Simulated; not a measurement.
Species: C2H6O2, SMILES `OCCO` (charge 0, multiplicity 1).

### Question
Give a relaxed geometry from the program with PBE0-D3(BJ)/def2-TZVP.

### Answer
One answer among several that fit: the end point of this relaxation, one of several conformers (outside a Z-matrix the atoms follow the SMILES, hydrogens last).
Z-matrix (Å, degrees):
```
C
H 1 1.0923
H 1 1.0976 2 108.28
O 1 1.4182 2 105.67 3 -119.69
H 4 0.9612 1 108.39 2 169.38
C 1 1.5113 2 109.74 3 120.79
H 6 1.0936 1 110.11 2 -59.59
H 6 1.1030 7 107.38 1 119.02
O 6 1.4049 7 107.63 8 119.50
H 9 0.9640 6 106.27 7 162.51
```
